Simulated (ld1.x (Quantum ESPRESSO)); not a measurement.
**Lr (Z = 103): what ld1.x (Quantum ESPRESSO) 7.5 does with a changed input**

Command:

```bash
ld1.x < Lr.in > Lr.out
```

Input:

```
&input
   title='Lr', zed=103., rel=2, dft='PBESOL', iswitch=3,
   config='[Rn] 5f14 6d1 7s2 7p0', rel_dist='average',
   nld=5, rlderiv=3.60, eminld=-7.0, emaxld=5.0, deld=0.02
 /
 &inputp
   pseudotype=2, tm=.true., lloc=2,
   nlcc=.true., new_core_ps=.true.,
   file_pseudopw='Lr.UPF', file_wfcaegen='ae.wfc', file_wfcncgen='nc.wfc', file_beta='beta', file_chi='chi'
 /
3
6S  1  1   2.00   0.00  1.35  1.35  0.0
6P  2  1   6.00   0.00  2.55  2.55  0.0
6D  3  2   1.00   0.00  3.30  3.30  0.0
 &test
   configts(1)='6s2 6p6 6d1 7s2 7p0'
 /
```

This is an input that runs to its end, with one change: angular momentum of 6S typed wrongly. The unchanged file is no sound one. The potential misses its own reference levels by up to 0.8 eV. ld1.x takes every shell without a wave as core, so the model core holds the 7s electrons as well and exchange and correlation see them twice. This cancels in the reference configuration, but the file is broken for other ones, and its errors say nothing about a proper core correction.

How does the run end?

The program refuses the input: "read_psconfig: ps-label wrong?".

```
Program LD1 v.7.5

 %%%%%%%%%%%%%%%%%%%%%%%%%%%%%%%%%%%%%%%%%%%%%%%%%%%%%%%%%%%%%%%%%%%%%%%%%%%%%%
     Error in routine read_psconfig (1):
     ps-label wrong?
 %%%%%%%%%%%%%%%%%%%%%%%%%%%%%%%%%%%%%%%%%%%%%%%%%%%%%%%%%%%%%%%%%%%%%%%%%%%%%%

     stopping ...
```
